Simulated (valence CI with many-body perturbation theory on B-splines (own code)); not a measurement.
**From CI to CI+MBPT in Fr16+**

Computed by valence CI with perturbative core correlation (CI+MBPT): three valence electrons over a frozen Dirac-Fock core [Xe] 4f14, radial functions for each j: 9 s, 9 p, 10 d, 8 f, 5 g, 3 h, 1 i, with the one-electron correlation potential Σ1, the two-electron term Σ2, the three-electron term Σ3, Breit, model QED; selected CI, second order for the rest (own B-spline code, finite nucleus).

No measured spectrum was set against this ion. As an estimate, terms of the open shell hold to 2 to 4 % of their energy, and close levels can change places. The list stops below the first excitations out of the core. Only levels of the ground parity were solved; by the run's estimate the other parity begins above the list, which can be wrong where configurations are misplaced.

Each rung adds one term. CI alone is the Dirac-Coulomb CI over the frozen core; QED comes last and gives the full result, which names the levels. Energies are above (5d3/2^3) J=3/2 on the same rung, in eV.

Levels are named by their leading jj configuration (3d3/2^4 stands for four electrons in 3d with j = 3/2), which in mixed levels can hold well under half, so a name can repeat and another be missing. Letters in brackets count levels of one name in rising energy.

| Level | CI alone |
| --- | --- |
| (5d3/2^2 5d5/2) J=5/2 [a] | 4.972 |
| (5d3/2^2 5d5/2) J=3/2 | 6.249 |
| (5d3/2^2 5d5/2) J=7/2 | 6.819 |
| (5d3/2^2 5d5/2) J=9/2 | 7.203 |
| (5d3/2^2 5d5/2) J=1/2 | 7.156 |
| (5d3/2^2 5d5/2) J=5/2 [b] | 10.688 |
| (5d3/2 5d5/2^2) J=7/2 [a] | 11.855 |
| (5d3/2 5d5/2^2) J=9/2 | 12.607 |
| (5d3/2 5d5/2^2) J=3/2 [a] | 13.348 |
| (5d3/2 5d5/2^2) J=1/2 | 13.806 |
| (5d3/2 5d5/2^2) J=11/2 | 14.617 |
| (5d3/2 5d5/2^2) J=5/2 [a] | 14.779 |
| (5d3/2 5d5/2^2) J=5/2 [b] | 15.642 |
| (5d3/2 5d5/2^2) J=7/2 [b] | 16.226 |
| (5d3/2 5d5/2^2) J=3/2 [b] | 18.634 |
| (5d5/2^3) J=9/2 | 19.234 |

(1) What do these energies become with core correlation, Breit and QED?

(2) How does the ionisation energy move along the ladder, and which term matters most?

Results:

(1) (5d3/2^2 5d5/2) J=5/2 [a] 5.047 (+0.0748); (5d3/2^2 5d5/2) J=3/2 6.300 (+0.0512); (5d3/2^2 5d5/2) J=7/2 6.797 (-0.0221); (5d3/2^2 5d5/2) J=9/2 7.091 (-0.1119); (5d3/2^2 5d5/2) J=1/2 7.184 (+0.0280); (5d3/2^2 5d5/2) J=5/2 [b] 10.671 (-0.0169); (5d3/2 5d5/2^2) J=7/2 [a] 11.952 (+0.0967); (5d3/2 5d5/2^2) J=9/2 12.648 (+0.0411); (5d3/2 5d5/2^2) J=3/2 [a] 13.523 (+0.1748); (5d3/2 5d5/2^2) J=1/2 13.998 (+0.1920); (5d3/2 5d5/2^2) J=11/2 14.481 (-0.1366); (5d3/2 5d5/2^2) J=5/2 [a] 14.683 (-0.0955); (5d3/2 5d5/2^2) J=5/2 [b] 15.669 (+0.0269); (5d3/2 5d5/2^2) J=7/2 [b] 16.102 (-0.1237); (5d3/2 5d5/2^2) J=3/2 [b] 18.940 (+0.3057); (5d5/2^3) J=9/2 19.390 (+0.1563).

(2) CI alone 347.10, + Σ1 349.19, + Σ2 350.22, + Σ3 350.23, + Breit 350.04, + QED 350.08 eV. The largest step is Σ1, 2.08 eV. NIST lists 349 ± 3 eV (theoretical).

Time and hardware: the calculation behind this needed 82 s of wall time on one thread of Arm Neoverse V2. The host was shared with other jobs.
